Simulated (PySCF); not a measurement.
[RuCp(CO)2(NH3)]+, C₇H₈NO₂Ru (charge +1 and singlet state).
Bonds: Ru1–C2, Ru1–C3, Ru1–C4, Ru1–C5, Ru1–C6, Ru1–C12, Ru1–C14, Ru1–N16, C2–C3, C2–C6, C3–C4, C4–C5, C5–C6, C12–O13, C14–O15. Hydrogens: H7 on C2; H8 on C3; H9 on C4; H10 on C5; H11 on C6; H17, H18, H19 on N16.

Computed by this run: PBE0-D3(BJ)/def2-SVP geometry optimisation, gas phase, def2 core potentials past Kr in PySCF; density fitting, grid level 1; the optimiser is geomeTRIC in internal coordinates, started from a GFN2-xTB structure with every atom displaced at random (about 0.03 Å).

Step 0: E = -15526.6757 eV
```
atom  x, y, z in Å  |  force x, y, z in eV/Å
Ru1     0.1923    0.1364   -0.4510   -3.252   1.880  -0.307
C2      0.7954    1.1465    1.4159    0.263   1.917   0.223
C3      1.2134   -0.2035    1.4165   10.056   3.493   1.360
C4      0.2511   -1.0315    1.3734   -8.919  -4.785   0.472
C5     -1.0377   -0.2334    1.3584    1.608   0.657   0.758
C6     -0.6307    1.1439    1.4535    0.195  -2.033   0.150
H7      1.4536    2.0267    1.6146   -0.520  -0.696  -0.478
H8      2.3466   -0.4907    1.5719   -2.278   0.546  -0.550
H9      0.1563   -2.0961    1.5830    0.634  -0.164  -0.404
H10    -2.0463   -0.5787    1.5788   -0.062  -0.254  -0.446
H11    -1.2862    1.9789    1.6414   -0.274   0.489  -0.375
C12     1.6834    0.1900   -1.5194   -7.183  -0.540   5.078
O13     2.5593    0.2245   -2.1377    8.562   0.390  -5.969
C14    -0.6318    1.5968   -1.4966    2.780  -4.876   2.840
O15    -1.0262    2.4465   -2.0689   -2.031   3.983  -2.494
N16    -0.8775   -1.3341   -1.6573    1.065  -0.762  -0.462
H17    -1.8625   -1.3980   -1.4425   -0.485   0.089   0.227
H18    -0.4861   -2.2718   -1.4643   -0.233   0.443  -0.031
H19    -0.8290   -1.2590   -2.6851    0.071   0.221   0.408
```

Step 1: E = -15528.1262 eV
```
atom  x, y, z in Å  |  force x, y, z in eV/Å
Ru1     0.1700    0.1440   -0.4383   -0.849   0.874  -0.497
C2      0.8055    1.1704    1.4114   -0.272  -0.627   0.138
C3      1.2638   -0.1960    1.4392    1.217   0.702   0.358
C4      0.1831   -1.0615    1.4107   -2.208  -0.292   0.398
C5     -1.0405   -0.2437    1.3885    1.104   0.024   0.534
C6     -0.6247    1.1107    1.4476   -0.010  -0.060   0.198
H7      1.4357    2.0457    1.5438   -0.009   0.127  -0.191
H8      2.3112   -0.4654    1.5301    0.182  -0.184  -0.125
H9      0.1018   -2.1366    1.5708    0.555  -0.090  -0.282
H10    -2.0579   -0.5953    1.5597   -0.030  -0.064  -0.351
H11    -1.2962    1.9613    1.5767    0.016   0.068  -0.334
C12     1.7154    0.1915   -1.5538   -1.528  -0.334   1.102
O13     2.6378    0.2322   -2.1960    1.366   0.132  -0.906
C14    -0.6073    1.5500   -1.4559    0.828  -1.120   0.538
O15    -1.0375    2.4269   -2.0183   -0.600   0.982  -0.539
N16    -0.8680   -1.3176   -1.6315    0.250  -0.351  -0.091
H17    -1.8619   -1.3749   -1.4019    0.024   0.082   0.000
H18    -0.4807   -2.2464   -1.4522   -0.033  -0.005   0.013
H19    -0.8125   -1.2019   -2.6458   -0.002   0.138   0.037
```

Step 2: E = -15528.2872 eV
```
atom  x, y, z in Å  |  force x, y, z in eV/Å
Ru1     0.1516    0.1499   -0.4264   -0.397   0.350  -0.310
C2      0.7967    1.1585    1.4190    0.410  -0.190   0.133
C3      1.2831   -0.2015    1.4588   -0.159   0.322   0.126
C4      0.1637   -1.0613    1.4386   -0.377   0.022   0.277
C5     -1.0219   -0.2355    1.4154   -0.140  -0.146   0.417
C6     -0.6298    1.1212    1.4485    0.203  -0.140   0.118
H7      1.4224    2.0429    1.5105    0.012   0.104  -0.134
H8      2.3322   -0.4862    1.5151    0.043  -0.077  -0.060
H9      0.1227   -2.1446    1.5536    0.293  -0.026  -0.179
H10    -2.0438   -0.5922    1.5402   -0.046  -0.044  -0.241
H11    -1.2990    1.9821    1.5150    0.059  -0.038  -0.171
C12     1.6929    0.1745   -1.5346   -0.059  -0.144   0.081
O13     2.6327    0.2183   -2.1749   -0.013   0.027   0.048
C14    -0.6077    1.5374   -1.4452    0.092   0.082  -0.079
O15    -1.0646    2.4208   -1.9979   -0.059   0.019   0.008
N16    -0.8616   -1.3147   -1.6336    0.136  -0.187   0.013
H17    -1.8563   -1.3681   -1.4061    0.025   0.037  -0.029
H18    -0.4758   -2.2460   -1.4699   -0.011  -0.027  -0.012
H19    -0.8001   -1.1618   -2.6413   -0.011   0.056  -0.008
```

**Question.** Estimate the geometry and energy of step 3. (The exact step hangs on the optimiser's Hessian estimate; all steps are aligned on step 2, rigid shifts and turns removed.)

**Answer.** E = -15528.3383 eV, largest force 0.666 eV/Å
```
atom  x, y, z in Å  |  force x, y, z in eV/Å
Ru1     0.1342    0.1559   -0.4159   -0.218   0.056  -0.133
C2      0.8115    1.1640    1.4227    0.178  -0.314   0.057
C3      1.2832   -0.1951    1.4774   -0.324  -0.065  -0.038
C4      0.1505   -1.0600    1.4655    0.459   0.118   0.086
C5     -1.0294   -0.2434    1.4432   -0.069   0.109   0.161
C6     -0.6154    1.1115    1.4480   -0.157   0.169   0.103
H7      1.4335    2.0581    1.4686   -0.056  -0.015  -0.040
H8      2.3307   -0.4958    1.5076   -0.016  -0.061  -0.013
H9      0.1618   -2.1477    1.5342    0.098  -0.005  -0.057
H10    -2.0570   -0.6017    1.5168    0.016   0.045  -0.094
H11    -1.2765    1.9782    1.4615   -0.027   0.009  -0.034
C12     1.6761    0.1609   -1.5084    0.560  -0.038  -0.359
O13     2.6314    0.2050   -2.1351   -0.517  -0.023   0.379
C14    -0.6155    1.5437   -1.4411   -0.248   0.448  -0.220
O15    -1.0892    2.4290   -1.9858    0.222  -0.379   0.216
N16    -0.8614   -1.3166   -1.6357    0.105  -0.040   0.047
H17    -1.8562   -1.3689   -1.4111    0.000   0.003  -0.024
H18    -0.4761   -2.2509   -1.4896    0.000  -0.009  -0.022
H19    -0.7990   -1.1326   -2.6380   -0.005  -0.007  -0.014
```

The energy changes by -0.0511 eV. The first-order estimate −F·Δx gives -0.0972 eV and the mean of the old and new forces, exact on a quadratic surface, -0.0508 eV. The step makes an angle of 54° with the force vector and moves no atom by more than 0.058 Å.

The cost below is that of the whole optimisation. The run took 10 min on Arm Neoverse V1, one thread, shared host with 32 logical CPUs at a one-minute load of 20, and the process peaked at 1.1 GiB of memory.
